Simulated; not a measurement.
`F[SiH2]C[SiH](F)F` + `F[SiH3]` → `F[SiH2][SiH](F)F` + `C[SiH2]F` at 600 K and 1 bar (formal exchange of groups at the Si–C bond).

Calculated with an electronic-structure code (gas phase, PBE0-D4/def2-TZVP geometries, no zero-point term in ΔE). CCSD(T)/CBS is the MP2 limit (def2-TZVPP, def2-QZVPP) plus CCSD(T) − MP2 in def2-TZVPP, frozen cores. This one scheme is used for every species. One conformer a species, not always the lowest.

```tsv
species	CCSD(T)/CBS energy (Eh)	H − E (kJ/mol)	S (J/(mol·K))
`F[SiH2]C[SiH](F)F`	-918.82142	234.9	497.8
`F[SiH3]`	-390.72345	101.0	280.0
`F[SiH2][SiH](F)F`	-879.52477	150.1	439.9
`C[SiH2]F`	-430.00374	191.3	351.0
```

H − E and S are ideal-gas, rigid-rotor, harmonic terms from PBE0-D4/def2-TZVP, for one conformer and one mirror image of each species. 1 Eh = 2625.50 kJ/mol, R = 8.31446 J/(mol·K).

**Question.** By hand: ΔE, ΔH, ΔS and ΔG.

**Answer.** ΔE = (-879.52477) + (-430.00374) − (-918.82142) − (-390.72345) = 0.01636 Eh = 43.0 kJ/mol. Δ(H − E) = 150.1 + 191.3 − 234.9 − 101.0 = 5.5, so ΔH = 48.5 kJ/mol. ΔS = 439.9 + 351.0 − 497.8 − 280.0 = 13.1 J/(mol·K). ΔG = 48.5 − 600 × (13.1)/1000 = 40.6 kJ/mol.

**Question.** By hand: the equilibrium constant, and the temperature at which ΔG would vanish if ΔH and ΔS stayed fixed.

**Answer.** log₁₀ K = −ΔG/(RT ln 10) = -3.5. ΔG = 0 at ΔH/ΔS = 3702 K, far beyond where these terms or the molecules hold.

The number of gas molecules stays the same, so ΔS is small and ΔH decides. A doubt of 5 kJ/mol in ΔE shifts log₁₀ K by 0.4 here. Other conformers and mirror images would add mixing entropy, several J/(mol·K) or more a flexible species. Modes under 60 cm⁻¹, often nearly free rotors, make the harmonic entropy too high. These are equilibria of isolated gas molecules and say nothing of rates. Largest T1 diagnostic: 0.012 (customary marks: 0.02 for closed shells, 0.045 for open ones).

Wall-clock times of runs on species here (5 to 11 atoms): PBE0-D4/def2-TZVPP single point (4 runs), 0.55 to 3.1 s each on 2 to 4 threads; PBE0-D4/def2-TZVP relaxation (4 runs), 2.8 to 32 s each on 2 to 4 threads; CCSD(T)/def2-QZVPP single point, 13 s on 2 threads; PBE0-D4/def2-TZVP vibrational analysis (4 runs), 7.5 s to 2.6 min each on 2 to 4 threads. They ran on various AMD EPYC and Intel Xeon processors (where recorded). Some hosts were shared with other jobs. The program was a development build.
